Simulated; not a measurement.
Values are calculated unless marked as measured or tabulated.
Question: Coulomb parameter of the 4f shell of neutral dysprosium in the model configuration [Xe] 4f8.5 6s2 6p1.5, as a second difference U = [E(n + 0.5) + E(n - 0.5) - 2 E(n)] / (0.5)^2 with all orbitals relaxed. "Bare": the charge of the atom changes with n. "Screened": the 6p shell takes up the change at fixed total charge, which measures U(4f,4f) + U(6p,6p) - 2 U(4f,6p). Code: a radial shooting solver on a logarithmic mesh with Libxc functionals. Model: Dirac Kohn-Sham, PBE, spin-unpolarised, spherical densities, finite nucleus; open shells are shared between the two j in proportion to 2j + 1; Fermi nuclear charge, rms radius 5.2218 fm. Estimate both.

Answer: U(bare) = 15.782 eV, U(screened by 6p) = 9.798 eV, against the Slater integral F0(4f,4f) = 31.905 eV with frozen orbitals. The step up makes a negative ion, whose loosely bound charge lowers the bare value.

Run times: 5 timed runs behind this needed 0.13 to 0.14 s of wall time each (median 0.13 s), on one thread (processor not recorded).
